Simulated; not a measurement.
The gradient vanishes at this geometry of TaF5.

```xyz
6

Ta     0.0249     0.0000     0.0280
F      1.2559     0.0000     1.4128
F      0.6368     1.2809    -1.2107
F     -1.2773     1.2806     0.4904
F     -1.2773    -1.2806     0.4904
F      0.6368    -1.2809    -1.2107
```
Charge 0, spin multiplicity 1.

Q: Minimum or saddle, according to PBE/def2-TZVP with def2 ECPs, restricted?

A: First-order saddle, 70i cm⁻¹. Modes (cm⁻¹): 70i, 194, 194, 205, 231, 231, 317, 612, 655, 655, 691, 707. The lowest imaginary mode moves mainly F4, F5, F6, F3. Stepping along it and relaxing lowers the energy by 8.17 kJ/mol: the bonds are kept, in a shape that is trigonal bipyramidal (that point against this one: sorted bond angles differing by up to 32°), and the point group is then D3h (minimum). Spin–orbit coupling is left out, which matters for heavy atoms.
